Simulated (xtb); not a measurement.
xtb input:

```bash
xtb mol.xyz --gfn 1 --opt tight --chrg 0 --uhf 0
```
mol.xyz:
```
3

Zr     0.00177991     0.00247453    -0.04397706
H      1.53398685    -0.06285687     0.94231603
H     -1.60518343    -0.03612437     0.81676637
```

### Question
What final total energy does it print?

### Answer
-2.33991 Eh (GFN1-xTB).

This is the energy after optimisation, which widens the H–Zr–H angle. The run ends with a zero HOMO–LUMO gap and two electrons smeared fractionally over near-degenerate orbitals, so it is not a closed-shell state. Nor is the singlet the ground state: at the input geometry the triplet lies 0.18 eV lower at CCSD(T)/CBS(def2-TZVPPD,def2-QZVPPD).
